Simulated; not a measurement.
Results of a calculation; reference values are marked as such.
Ac49+, configuration [Kr] 4d4. Level of theory: Dirac Kohn-Sham, LB94 model potential, spin-unpolarised, spherical densities, finite nucleus; open shells fill j = l - 1/2 first; Fermi nuclear charge, rms radius 5.6697 fm (a radial shooting solver on a logarithmic mesh with Libxc functionals).

Normalised radial functions P(r) = r R(r) (large component), r in bohr:

| r | 3d3/2 | 4s1/2 | 4d3/2 |
|---|---|---|---|
| 0.00165 | 0.0007 | 0.3970 | 0.0005 |
| 0.002365 | 0.0016 | 0.4807 | 0.0011 |
| 0.003389 | 0.0037 | 0.5586 | 0.0024 |
| 0.004858 | 0.0086 | 0.6081 | 0.0056 |
| 0.006963 | 0.0203 | 0.5914 | 0.0132 |
| 0.009901 | 0.0469 | 0.4616 | 0.0305 |
| 0.01419 | 0.1092 | 0.1654 | 0.0709 |
| 0.02034 | 0.2461 | -0.2914 | 0.1589 |
| 0.02916 | 0.5242 | -0.7652 | 0.3349 |
| 0.04179 | 1.0218 | -0.9118 | 0.6384 |
| 0.0599 | 1.7486 | -0.3459 | 1.0379 |
| 0.08517 | 2.4728 | 0.7638 | 1.2940 |
| 0.1221 | 2.7406 | 1.3249 | 0.9460 |
| 0.175 | 2.1411 | 0.1165 | -0.3086 |
| 0.2508 | 1.0245 | -1.7925 | -1.7249 |
| 0.3595 | 0.2483 | -1.9404 | -1.8832 |
| 0.5111 | 0.0247 | -0.7438 | -0.8839 |
| 0.7326 | 0.0006 | -0.0862 | -0.1467 |
| 1.05 | 0.0000 | -0.0021 | -0.0060 |

3d3/2: eigenvalue -5764.0 eV, 0 radial nodes, <r> = 0.139 bohr, 90 % of the charge inside 0.215 bohr. 4s1/2: eigenvalue -3365.7 eV, 3 radial nodes at r = 0.0164, 0.0674, 0.179 bohr, <r> = 0.311 bohr, 90 % of the charge inside 0.442 bohr. 4d3/2: eigenvalue -2761.2 eV, 1 radial node at r = 0.163 bohr, <r> = 0.319 bohr, 90 % of the charge inside 0.466 bohr.

Timing: the calculation behind this needed 0.1 s of wall time on one thread (processor not recorded).
